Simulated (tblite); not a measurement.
C6H13NOSi.
Numbering: `[H]/[N:7]=[CH:6]/[C@H:5]1[CH2:4][Si:2]([CH3:1])([CH3:3])[O:9][CH2:8]1` (hydrogens: H10, H11, H12 on C1; H13, H14, H15 on C3; H16, H17 on C4; H18 on C5; H19 on C6; H20 on N7; H21, H22 on C8)

The geometry is computed with GFN2-xTB (gas phase).

Q: Give the optimised bond lengths and angles.

A: 
```json
{"bond": "C1–Si2", "length (Å)": "1.899", "order": "single"}
{"bond": "Si2–C3", "length (Å)": "1.902", "order": "single"}
{"bond": "Si2–C4", "length (Å)": "1.913", "order": "single"}
{"bond": "C4–C5", "length (Å)": "1.534", "order": "single"}
{"bond": "C5–C6", "length (Å)": "1.489", "order": "single"}
{"bond": "C6=N7", "length (Å)": "1.254", "order": "double"}
{"bond": "C5–C8", "length (Å)": "1.537", "order": "single"}
{"bond": "C8–O9", "length (Å)": "1.402", "order": "single"}
{"bond": "Si2–O9", "length (Å)": "1.648", "order": "single"}
{"bond": "C1–H10, C1–H11, C1–H12", "length (Å)": "1.085", "order": "single"}
{"bond": "C3–H13, C3–H14, C3–H15", "length (Å)": "1.085", "order": "single"}
{"bond": "C4–H16", "length (Å)": "1.091", "order": "single"}
{"bond": "C4–H17", "length (Å)": "1.086", "order": "single"}
{"bond": "C5–H18", "length (Å)": "1.092", "order": "single"}
{"bond": "C6–H19", "length (Å)": "1.102", "order": "single"}
{"bond": "N7–H20", "length (Å)": "1.018", "order": "single"}
{"bond": "C8–H21", "length (Å)": "1.097", "order": "single"}
{"bond": "C8–H22", "length (Å)": "1.093", "order": "single"}
```

Bonds in one row agree within 0.01 Å and their mean is given. Orders are formal, as drawn. A selection of angles:
```json
{"angle": "C1–Si2–C3", "degrees": "111.6"}
{"angle": "C1–Si2–C4", "degrees": "114.8"}
{"angle": "C1–Si2–O9", "degrees": "110.3"}
{"angle": "C3–Si2–C4", "degrees": "113.3"}
{"angle": "C3–Si2–O9", "degrees": "111.4"}
{"angle": "C4–Si2–O9", "degrees": "94.3"}
{"angle": "Si2–C4–C5", "degrees": "101.7"}
{"angle": "C4–C5–C6", "degrees": "111.0"}
{"angle": "C4–C5–C8", "degrees": "106.6"}
{"angle": "C6–C5–C8", "degrees": "112.2"}
{"angle": "C5–C6–N7", "degrees": "120.8"}
{"angle": "C5–C8–O9", "degrees": "109.7"}
{"angle": "Si2–O9–C8", "degrees": "114.7"}
{"angle": "H20–N7–C6", "degrees": "115.9"}
```

Torsions: C1–Si2–C4–C5 96° (anticlinal); Si2–C4–C5–C6 155° (antiperiplanar); C4–C5–C6–N7 115° (anticlinal); C4–C5–C8–O9 -38° (synclinal); C5–C8–O9–Si2 24° (synperiplanar); C1–Si2–O9–C8 -121° (anticlinal); H20–N7–C6–C5 -178° (antiperiplanar).

N7 (imine nitrogen) is bent (angle 115.9°). The C–C distances run from 1.489 Å (C5–C6, drawn single) to 1.537 Å (C5–C8, drawn single), a spread of 0.048 Å. The 5-membered ring Si2–C4–C5–C8–O9 has internal angles of 94.3° to 114.7° (sum 527°, against 540° for a flat polygon); it is puckered, 0.16 Å rms from its mean plane, widest ring torsion 38°. Of the pairs four or more bonds apart, H19···H21 is among the closest relative to their van der Waals radii: 2.46 Å, 103 % of the sum of Bondi's values. Si2 (oxygen-bound silicon) has angles from 94.3° to 114.8°.

Point group: C1 (no symmetry element, even within 0.4 Å). Its GFN2-xTB frequencies are all real (lowest 46 cm⁻¹). One conformer, not necessarily the lowest. 3 starts were optimised and ended at 0.00, 0.06 and 0.86 kcal/mol (GFN2-xTB); the lowest of these is shown.

On an Arm Neoverse V1 with one thread, shared host, this took 1.2 s. These figures are those of the optimisation.
